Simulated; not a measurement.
Input (B3LYP-D3(BJ)/def2-TZVP):

Input:
```yaml
crystal:
  periodic: [false, false, false]
  atoms:
    - {symbol: B, position_ang: [0.11956204, 0.20438511, 0.05739984]}
    - {symbol: H, position_ang: [-1.03969664, -0.32502172, 0.16632257]}
    - {symbol: H, position_ang: [-0.18756538, -0.93286924, 0.55573881]}
    - {symbol: H, position_ang: [0.62945182, 0.23596541, -1.00906060]}
basis:
  gaussian:
    orbitals: def2-TZVP
hamiltonian:
  xc: b3lyp
  dispersion: d3bj
magnetization: {spin_polarized: true, initial_magnetization: 2}
phonons: {temperatures: {t_min: 298.15, t_max: 298.15, t_step: 100}}
```

Output:

```
WARN dft: RAYON_NUM_THREADS=1 ignored (pool sized by the plan → 1); use --threads N
Functional definition: B3LYP
integrals: 0.00 GiB planned
301 factors; their error is unknown
mean field: 0.09 GiB planned
mean field evaluation 1: about -719.5627 eV, gradient 1.3e1 eV
mean field evaluation 2: about -720.1282 eV, gradient 8.7e0 eV
mean field evaluation 4: about -720.6715 eV, gradient 1.8e-1 eV
mean field evaluation 8: about -720.6697 eV, gradient 1.5e-2 eV
mean field -720.66968804 eV, -26.4841225479 hartree, gradient 2.6e-5 eV, S^2 2.002476; 0 other end points of the search recorded, 0 dependent functions left out
the calculation of the forces begins
reference -720.66989093 eV, -26.4841300042 hartree; 5, 3 occupied and 44, 46 virtual orbitals, 301 factors
these checks for a lower state are left out or cut short: stability, starts, cluster_reference, orbital_swaps, neighbouring_geometries, increment
integrals: 0.00 GiB planned
301 factors; their error is unknown
mean field: 0.09 GiB planned
mean field evaluation 16: about -720.6716 eV, gradient 1.1e-1 eV
mean field -720.66958479 eV, -26.4841187535 hartree, gradient 2.5e-6 eV, S^2 2.002466; 0 other end points of the search recorded, 0 dependent functions left out
the calculation of the forces begins
reference -720.66978773 eV, -26.4841262116 hartree; 5, 3 occupied and 44, 46 virtual orbitals, 301 factors
these checks for a lower state are left out or cut short: stability, starts, cluster_reference, orbital_swaps, neighbouring_geometries, increment
integrals: 0.00 GiB planned
301 factors; their error is unknown
mean field: 0.09 GiB planned
mean field -720.66964552 eV, -26.4841209855 hartree, gradient 2.2e-6 eV, S^2 2.002487; 0 other end points of the search recorded, 0 dependent functions left out
the calculation of the forces begins
reference -720.66984837 eV, -26.4841284399 hartree; 5, 3 occupied and 44, 46 virtual orbitals, 301 factors
these checks for a lower state are left out or cut short: stability, starts, cluster_reference, orbital_swaps, neighbouring_geometries, increment
integrals: 0.00 GiB planned
301 factors; their error is unknown
mean field: 0.09 GiB planned
mean field evaluation 32: about -720.6696 eV, gradient 3.4e-5 eV
mean field -720.66963244 eV, -26.4841205048 hartree, gradient 1.6e-6 eV, S^2 2.002475; 0 other end points of the search recorded, 0 dependent functions left out
the calculation of the forces begins
reference -720.66983533 eV, -26.4841279609 hartree; 5, 3 occupied and 44, 46 virtual orbitals, 301 factors
these checks for a lower state are left out or cut short: stability, starts, cluster_reference, orbital_swaps, neighbouring_geometries, increment
integrals: 0.00 GiB planned
301 factors; their error is unknown
mean field: 0.09 GiB planned
mean field -720.66963828 eV, -26.4841207195 hartree, gradient 1.3e-6 eV, S^2 2.002477; 0 other end points of the search recorded, 0 dependent functions left out
the calculation of the forces begins
reference -720.66984118 eV, -26.4841281760 hartree; 5, 3 occupied and 44, 46 virtual orbitals, 301 factors
these checks for a lower state are left out or cut short: stability, starts, cluster_reference, orbital_swaps, neighbouring_geometries, increment
integrals: 0.00 GiB planned
301 factors; their error is unknown
mean field: 0.09 GiB planned
mean field -720.66966457 eV, -26.4841216854 hartree, gradient 9.3e-7 eV, S^2 2.002477; 0 other end points of the search recorded, 0 dependent functions left out
the calculation of the forces begins
reference -720.66986744 eV, -26.4841291408 hartree; 5, 3 occupied and 44, 46 virtual orbitals, 301 factors
these checks for a lower state are left out or cut short: stability, starts, cluster_reference, orbital_swaps, neighbouring_geometries, increment
integrals: 0.00 GiB planned
301 factors; their error is unknown
mean field: 0.09 GiB planned
mean field -720.66963065 eV, -26.4841204388 hartree, gradient 8.3e-7 eV, S^2 2.002476; 0 other end points of the search recorded, 0 dependent functions left out
the calculation of the forces begins
reference -720.66983357 eV, -26.4841278960 hartree; 5, 3 occupied and 44, 46 virtual orbitals, 301 factors
these checks for a lower state are left out or cut short: stability, starts, cluster_reference, orbital_swaps, neighbouring_geometries, increment
integrals: 0.00 GiB planned
301 factors; their error is unknown
mean field: 0.09 GiB planned
mean field -720.66968415 eV, -26.4841224051 hartree, gradient 1.1e-6 eV, S^2 2.002479; 0 other end points of the search recorded, 0 dependent functions left out
the calculation of the forces begins
reference -720.66988703 eV, -26.4841298609 hartree; 5, 3 occupied and 44, 46 virtual orbitals, 301 factors
these checks for a lower state are left out or cut short: stability, starts, cluster_reference, orbital_swaps, neighbouring_geometries, increment
integrals: 0.00 GiB planned
301 factors; their error is unknown
mean field: 0.09 GiB planned
mean field evaluation 64: about -720.6697 eV, gradient 1.1e-6 eV
mean field -720.66967263 eV, -26.4841219817 hartree, gradient 1.1e-6 eV, S^2 2.002473; 0 other end points of the search recorded, 0 dependent functions left out
the calculation of the forces begins
reference -720.66987554 eV, -26.4841294385 hartree; 5, 3 occupied and 44, 46 virtual orbitals, 301 factors
these checks for a lower state are left out or cut short: stability, starts, cluster_reference, orbital_swaps, neighbouring_geometries, increment
integrals: 0.00 GiB planned
301 factors; their error is unknown
mean field: 0.09 GiB planned
mean field -720.66968204 eV, -26.4841223276 hartree, gradient 2.7e-6 eV, S^2 2.002477; 0 other end points of the search recorded, 0 dependent functions left out
the calculation of the forces begins
reference -720.66988494 eV, -26.4841297840 hartree; 5, 3 occupied and 44, 46 virtual orbitals, 301 factors
these checks for a lower state are left out or cut short: stability, starts, cluster_reference, orbital_swaps, neighbouring_geometries, increment
integrals: 0.00 GiB planned
301 factors; their error is unknown
mean field: 0.09 GiB planned
mean field -720.66968107 eV, -26.4841222918 hartree, gradient 2.4e-6 eV, S^2 2.002475; 0 other end points of the search recorded, 0 dependent functions left out
the calculation of the forces begins
reference -720.66988396 eV, -26.4841297480 hartree; 5, 3 occupied and 44, 46 virtual orbitals, 301 factors
these checks for a lower state are left out or cut short: stability, starts, cluster_reference, orbital_swaps, neighbouring_geometries, increment
integrals: 0.00 GiB planned
301 factors; their error is unknown
mean field: 0.09 GiB planned
mean field -720.66967759 eV, -26.4841221641 hartree, gradient 1.0e-6 eV, S^2 2.002481; 0 other end points of the search recorded, 0 dependent functions left out
the calculation of the forces begins
reference -720.66988049 eV, -26.4841296204 hartree; 5, 3 occupied and 44, 46 virtual orbitals, 301 factors
these checks for a lower state are left out or cut short: stability, starts, cluster_reference, orbital_swaps, neighbouring_geometries, increment
integrals: 0.00 GiB planned
301 factors; their error is unknown
mean field: 0.09 GiB planned
mean field -720.66967489 eV, -26.4841220649 hartree, gradient 9.9e-7 eV, S^2 2.002471; 0 other end points of the search recorded, 0 dependent functions left out
the calculation of the forces begins
reference -720.66987779 eV, -26.4841295212 hartree; 5, 3 occupied and 44, 46 virtual orbitals, 301 factors
these checks for a lower state are left out or cut short: stability, starts, cluster_reference, orbital_swaps, neighbouring_geometries, increment
integrals: 0.00 GiB planned
301 factors; their error is unknown
mean field: 0.09 GiB planned
mean field evaluation 96: about -720.6696 eV, gradient 1.0e-6 eV
mean field -720.66964906 eV, -26.4841211156 hartree, gradient 1.0e-6 eV, S^2 2.002478; 0 other end points of the search recorded, 0 dependent functions left out
the calculation of the forces begins
reference -720.66985197 eV, -26.4841285723 hartree; 5, 3 occupied and 44, 46 virtual orbitals, 301 factors
these checks for a lower state are left out or cut short: stability, starts, cluster_reference, orbital_swaps, neighbouring_geometries, increment
integrals: 0.00 GiB planned
301 factors; their error is unknown
mean field: 0.09 GiB planned
mean field -720.66965236 eV, -26.4841212369 hartree, gradient 1.0e-6 eV, S^2 2.002474; 0 other end points of the search recorded, 0 dependent functions left out
the calculation of the forces begins
reference -720.66985525 eV, -26.4841286927 hartree; 5, 3 occupied and 44, 46 virtual orbitals, 301 factors
Total energy: -720.70879268 eV, -26.4855596170 hartree
Atom 0 at     0.119562     0.204385     0.057400 Å, force     0.000143     0.000071    -0.000201 eV/Å
Atom 1 at    -1.039697    -0.325022     0.166323 Å, force    -0.000061    -0.000037     0.000028 eV/Å
Atom 2 at    -0.187565    -0.932869     0.555739 Å, force    -0.000036    -0.000055     0.000039 eV/Å
Atom 3 at     0.629452     0.235965    -1.009061 Å, force    -0.000046     0.000022     0.000134 eV/Å
Dipole moment:    -0.185977    -0.244341     0.025563 e Å
Vibrations: 815.32 895.39 1178.64 1972.86 2135.20 2711.53 cm⁻¹, zero-point energy 0.601877 eV
```
